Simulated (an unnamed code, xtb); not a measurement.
**C4H7NOSe: which of two isomers lies lower**

Structure a is `C=C([Se]C)C(N)=O`, a singlet and structure b is `NC(=O)/C=C/C[SeH]`, a singlet. Both are isolated molecules in the gas phase, relaxed with B3LYP/def2-SVP, each in the lowest conformer that the search found.

Problem. Which of the two would you expect CCSD(T)/def2-SVP + ΔMP2/def2-TZVPP electronic energies to favour?

Solution. Too close to call at this level: CCSD(T)/def2-SVP + ΔMP2/def2-TZVPP gives E(b) − E(a) = −0.05 kcal/mol.

The same difference at several levels:

```
                             level        geometry  E(b) − E(a) (kcal/mol)  departure from the last row (kcal/mol)  job, with rough time for the two
                          GFN2-xTB        GFN2-xTB                     −3.77                                   −3.72                      optimisation
                         HF/STO-3G        GFN2-xTB                     +3.20                                   +3.25              single point, 0.51 s
                r2SCAN-D4/def2-SVP        GFN2-xTB                     −2.86                                   −2.81               single point, 4.3 s
                    B3LYP/def2-SVP  B3LYP/def2-SVP                     −3.84                                   −3.79                optimisation, 78 s
                       HF/def2-SVP  B3LYP/def2-SVP                     −5.73                                   −5.68           part of the CCSD(T) run
                      MP2/def2-SVP  B3LYP/def2-SVP                     −2.33                                   −2.28           part of the CCSD(T) run
                  CCSD(T)/def2-SVP  B3LYP/def2-SVP                     −3.07                                   −3.02                      single point
CCSD(T)/def2-SVP + ΔMP2/def2-TZVPP  B3LYP/def2-SVP                     −0.05                                                     single point, 2.1 min
```

As drawn, b has 1 C–C, 1 Se–H in place of 1 C–Se, 1 C–H.

The largest departure from CCSD(T)/def2-SVP + ΔMP2/def2-TZVPP is that of HF/def2-SVP, 5.68 kcal/mol. The last row adds to CCSD(T) the change of the MP2 difference between the two basis sets, here +3.02 kcal/mol, a large step that makes the value less sure.

With thermal terms from frequencies at re-optimised GFN2-xTB minima (ideal gas, soft modes damped towards free rotors, one conformer each, 298.15 K, 1 atm): on the last row, ΔE + ΔZPE = −1.27, ΔH = −1.34, ΔG = −1.49 kcal/mol.

The correlated steps freeze 15 core orbitals; the filled d shell of Se is correlated, in a basis made for valence electrons. Codes used: unnamed code, xtb 6.7.1; the last row on 4 threads of Arm Neoverse V2 on a shared host.
